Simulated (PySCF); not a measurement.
Cost against size for one kind of job: PySCF 2.14.0, density-fitted response routines, GIAO PBE0/pcSseg-1 NMR shielding, non-relativistic, gas phase; work: shieldings, ring-centre shieldings, charges and field gradients. Hardware: Arm Neoverse V2, one thread (shared host). Times come from a shared host and carry two figures at best. Peak memory is the resident size of the whole Python process, interpreter and libraries included.

| species (SMILES) | atoms | electrons | basis functions | SCF cycles | wall time | peak memory |
| --- | --- | --- | --- | --- | --- | --- |
| CC[C@@H]1C[AsH]BN1 | 18 | 80 | 198 | 12 | 28 s | 0.82 GiB |
| BCBc1ccccc1 | 19 | 62 | 203 | 14 | ? | ? |
| COC(=O)[Si@@H]1CCC[AsH]1 | 20 | 104 | 239 | 13 | 48 s | 1.2 GiB |
| BBC1=C(O[Si](C)(C)C)C1 | 24 | 82 | 247 | 14 | 46 s | 1.1 GiB |
| B1CCC[C@H]1c1ccccc1 | 24 | 78 | 252 | 14 | 73 s | 1.3 GiB |

Task: Estimate the withheld figures.

Result: `BCBc1ccccc1`: 32 s, 0.99 GiB.

Task: Which species took longest, and how many times the shortest run?

Result: `B1CCC[C@H]1c1ccccc1`, at 73 s: about 2.6 times the shortest (28 s).
